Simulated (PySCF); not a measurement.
Se(F)(SMe) (CH₃FSSe), SMILES S(C)[Se]F.

Geometry optimised at PBE-D3(BJ)/def2-SVP. One conformer was computed; it need not be the lowest.

Two levels are set side by side: PBE/def2-TZVP (PySCF) and CAM-B3LYP/def2-TZVP (PySCF). Same geometry, gas phase. Differences are taken from unrounded values.

```csv
quantity,CAM-B3LYP,PBE,PBE minus CAM-B3LYP
orbital gap (eV),7.53,2.89,-4.64
highest occupied level (eV),-8.36,-5.73,2.63
lowest empty level (eV),-0.82,-2.83,-2.01
dipole moment (D),2.98,2.81,-0.17
mean polarisability (bohr³),58.4,60.9,2.5
```

Without exact exchange PBE keeps part of each electron's self-repulsion, which lifts occupied levels and narrows the gap. Loosely held outer electrons make PBE densities more polarisable. Differences between two approximate levels are no errors against the true value.

Rough cost on one machine, each run with all the roots and properties that it gave: CAM-B3LYP against PBE within a factor of 2.
